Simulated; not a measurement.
The gradient vanishes at this geometry of [HOSn]+ (point group C∞v).

```xyz
3

O     -0.2974    -0.0103    -0.0024
Sn     1.5619     0.0274     0.0109
H     -1.2644    -0.0171    -0.0083
```
Charge +1, spin multiplicity 1.

Question: Minimum or saddle, according to frozen-core MP2/def2-TZVP with def2 ECPs, restricted?

Answer: Minimum. Harmonic wavenumbers (cm⁻¹): 117, 118, 778, 3816.
